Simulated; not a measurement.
The gradient vanishes at this geometry of C2H6OSi2 (point group Cs).

```xyz
11

C     -1.1806    -0.5609     0.4478
C     -0.1990    -1.4693     0.3548
O      1.0631    -1.2115    -0.0546
Si     1.4246     0.3884    -0.4818
Si    -0.7291     1.1747    -0.0324
H     -2.1501    -0.9020     0.7912
H     -0.3319    -2.5193     0.6055
H      2.5362     0.8486     0.3887
H      1.8913     0.3854    -1.8915
H     -0.8405     2.1640     1.0735
H     -1.4838     1.7019    -1.2014
```
Charge 0, spin multiplicity 1.

Task: Is this stationary point a minimum or a saddle point for PBE0/def2-TZVP, restricted as run? Give the evidence from the Hessian.

Result: Minimum. Harmonic wavenumbers (cm⁻¹): 111, 340, 348, 365, 443, 585 (the lowest ones).
